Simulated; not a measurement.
Reactions of C₃H₉ClSi (`CC([SiH3])CCl`).

Program: an electronic-structure code. Geometries: PBE0-D4/def2-TZVP. ΔE: electronic, gas phase. CBS: MP2 limit from def2 TZ/QZ plus the TZ coupled-cluster correction, frozen cores. This one scheme is used for every species. DFT in def2-TZVPP. Each species was taken in one conformer, which may not be the lowest.

```json
{"reaction": "`CC([SiH3])CCl` + `[SiH3]C1=CN1` → `[SiH3]C1=CN1[SiH3]` + `CCCCl`", "B2PLYP (kcal/mol)": "-10.4", "PBE0-D4 (kcal/mol)": "-7.9", "ωB97X-V (kcal/mol)": "-8.3", "r2SCAN-D4 (kcal/mol)": "-9.1", "CCSD(T)/CBS(def2) (kcal/mol)": "-8.8"}
{"reaction": "`CC([SiH3])CCl` + `O[SiH2][SiH3]` → `[SiH3]O[SiH2][SiH3]` + `CCCCl`", "B2PLYP (kcal/mol)": "-29.2", "PBE0-D4 (kcal/mol)": "-25.9", "ωB97X-V (kcal/mol)": "-28.0", "r2SCAN-D4 (kcal/mol)": "-27.3", "CCSD(T)/CBS(def2) (kcal/mol)": "-27.9"}
{"reaction": "`CC([SiH3])CCl` + H₂O → `CC([SiH3])CO` + HCl", "B2PLYP (kcal/mol)": "6.3", "PBE0-D4 (kcal/mol)": "6.9", "ωB97X-V (kcal/mol)": "5.7", "r2SCAN-D4 (kcal/mol)": "6.5", "CCSD(T)/CBS(def2) (kcal/mol)": "7.7"}
{"reaction": "`CC([SiH3])CCl` + `C=C=C(N)F` → `C=C=C(F)N[SiH3]` + `CCCCl`", "B2PLYP (kcal/mol)": "-15.6", "PBE0-D4 (kcal/mol)": "-13.5", "ωB97X-V (kcal/mol)": "-14.7", "r2SCAN-D4 (kcal/mol)": "-14.2", "CCSD(T)/CBS(def2) (kcal/mol)": "-14.8"}
{"reaction": "`CC([SiH3])CCl` + H₂ → `CC(C)[SiH3]` + HCl", "B2PLYP (kcal/mol)": "-18.7", "PBE0-D4 (kcal/mol)": "-17.7", "ωB97X-V (kcal/mol)": "-17.7", "r2SCAN-D4 (kcal/mol)": "-17.0", "CCSD(T)/CBS(def2) (kcal/mol)": "-17.6"}
{"reaction": "`CC([SiH3])CCl` → `CC(C)[SiH2]Cl`", "B2PLYP (kcal/mol)": "-37.8", "PBE0-D4 (kcal/mol)": "-37.6", "ωB97X-V (kcal/mol)": "-37.5", "r2SCAN-D4 (kcal/mol)": "-38.1", "CCSD(T)/CBS(def2) (kcal/mol)": "-37.9"}
{"reaction": "`CC([SiH3])CCl` + H–F → `CC(F)[SiH3]` + `CCl`", "B2PLYP (kcal/mol)": "11.4", "PBE0-D4 (kcal/mol)": "13.9", "ωB97X-V (kcal/mol)": "11.5", "r2SCAN-D4 (kcal/mol)": "12.0", "CCSD(T)/CBS(def2) (kcal/mol)": "15.8"}
{"reaction": "`CC([SiH3])CCl` + HCl → `CC(Cl)CCl` + SiH₄", "B2PLYP (kcal/mol)": "7.7", "PBE0-D4 (kcal/mol)": "9.1", "ωB97X-V (kcal/mol)": "8.0", "r2SCAN-D4 (kcal/mol)": "8.5", "CCSD(T)/CBS(def2) (kcal/mol)": "8.9"}
{"reaction": "`CC([SiH3])CCl` + `CNCF` → `CN([SiH3])CF` + `CCCCl`", "B2PLYP (kcal/mol)": "-13.1", "PBE0-D4 (kcal/mol)": "-11.2", "ωB97X-V (kcal/mol)": "-12.4", "r2SCAN-D4 (kcal/mol)": "-11.8", "CCSD(T)/CBS(def2) (kcal/mol)": "-12.4"}
{"reaction": "`CC([SiH3])CCl` + H₂ → `CC[SiH3]` + `CCl`", "B2PLYP (kcal/mol)": "-14.7", "PBE0-D4 (kcal/mol)": "-12.8", "ωB97X-V (kcal/mol)": "-12.9", "r2SCAN-D4 (kcal/mol)": "-12.2", "CCSD(T)/CBS(def2) (kcal/mol)": "-11.9"}
```

Largest T1 diagnostic: 0.014, for `[SiH3]C1=CN1[SiH3]`.

Wall-clock times of runs on species here (2 to 15 atoms): PBE0-D4/def2-TZVPP single point (22 runs), 0.05 to 4.3 s each on 2 to 4 threads; r2SCAN-D4/def2-TZVPP single point (22 runs), 0.2 to 7.5 s each on 2 to 4 threads; wB97X-V/def2-TZVPP single point (22 runs), 0.15 to 12 s each on 2 to 4 threads; PBE0-D4/def2-TZVP relaxation (22 runs), 0.15 s to 3.1 min each on 2 to 4 threads; CCSD(T)/def2-TZVPP single point (22 runs), 0.1 s to 15 min each on 2 to 4 threads, plus one NVIDIA H100 GPU for one of the runs; PBE0-D4/def2-TZVP vibrational analysis (17 runs), 0.15 s to 3.6 min each on 2 to 4 threads. They ran on various AMD EPYC, Arm Neoverse and Intel Xeon processors (where recorded). Some hosts and some GPUs were shared, and the program was a development build.
